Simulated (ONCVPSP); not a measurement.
## Plane-wave convergence, ONCV potential for F (Z = 9)

F (Z = 9), optimised norm-conserving Vanderbilt (ONCV), made with ONCVPSP 4.0.1 (PBE, scalar-relativistic). Core [He], reference 2s1.5 2p5.5. Waves: 2s: rc 0.70 bohr, ncon 3, nbas 6, qcut 10 1/bohr, 2 projectors, debl 2.55 Ha; 2p: rc 1.50 bohr, ncon 3, nbas 8, qcut 7.5 1/bohr, 1 projector. Local part: polynomial inside 0.65 bohr (lpopt 5, dvloc0 3 Ha). Core correction: Teter function, fcfact 5.5, rcfact 1.5.

Problem. For each optimised wave give the share of its norm inside rc, the residual kinetic energy above qcut (Ha) and the cutoffs (Ha) for errors of 10, 1, 0.1 and 0.01 mHa per electron.

Solution.

```csv
wave,norm inside rc,residual KE,10 mHa,1 mHa,0.1 mHa,0.01 mHa
2s,0.271,1.1e-03,35.4,51.4,169.3,not reached
s projector 2,0.075,5.3e-04,30.1,45.6,109.8,298.4
2p,0.789,7.6e-05,19.3,23.7,27.7,102.7
```

The occupied waves need 51 Ha and 169 Ha for 1 and 0.1 mHa. Its largest configuration-test error is +2351 meV.

Cost: the ONCVPSP run behind this took 1.4 s of wall time on one thread (processor not recorded).
